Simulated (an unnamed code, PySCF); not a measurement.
Gas-phase reaction (SMILES): [CH3][Ge]([CH3])([CH3])[NH2] [[amino(dimethyl)germyl]methane] + H+ -> [CH3][Ge]([CH3])([CH3])[NH3+]; protonation at N, whose ΔH is minus the proton affinity.

Geometries: B3LYP-D3(BJ)/def2-TZVP minima from the unnamed code, one conformer each, not searched for the lowest. Valence correlation only, unless marked. No spin-orbit coupling. Frozen are the shells of the preceding noble gas and the d and f shells that filled before the atom's block. No relativistic terms. Basis-set limits of correlation are two-point, X^-3; Hartree-Fock from the larger set. Thermal terms are rigid-rotor harmonic-oscillator values from B3LYP-D3(BJ) frequencies (unnamed code or PySCF) at 298.15 K and 1 atm. 1 Eh = 627.5095 kcal/mol. The proton has no electrons: its energy is zero and its thermal terms are those of translation.

```
species                        E, CCSD(T)/CBS(cc-pVTZ,cc-pVQZ) (unnamed code) (Eh)  E, PBE-D3(BJ)/def2-TZVPD (unnamed code + dftd3) (Eh)  H - E (Eh)
-----------------------------  ---------------------------------------------  ----------------------------------------------  ----------
[CH3][Ge]([CH3])([CH3])[NH2]                                     -2251.04065                                     -2252.25115     0.14561
H+                                                                   0.00000                                         0.00000     0.00236
[CH3][Ge]([CH3])([CH3])[NH3+]                                    -2251.41868                                     -2252.63162     0.16049
```

Work out ΔE and ΔH at 298.15 K at the first level, then ΔH at the second.


1. ΔE = [(-2251.41868)] - [(-2251.04065) + (0.00000)] = -0.37803 Eh = -237.2 kcal/mol at CCSD(T)/CBS(cc-pVTZ,cc-pVQZ).
2. The terms H - E add up to 0.01252 Eh, so ΔH = (-0.37803 + (0.01252))×627.5095 = -229.4 kcal/mol.
3. At PBE-D3(BJ)/def2-TZVPD the same steps give ΔE = -238.7 and ΔH = -230.9 kcal/mol, a shift of -1.5 from the first level.
4. These values are not checked against measurement here, since the tables used lack a sound gas-phase enthalpy of formation for at least one species, or one in the same ion convention.
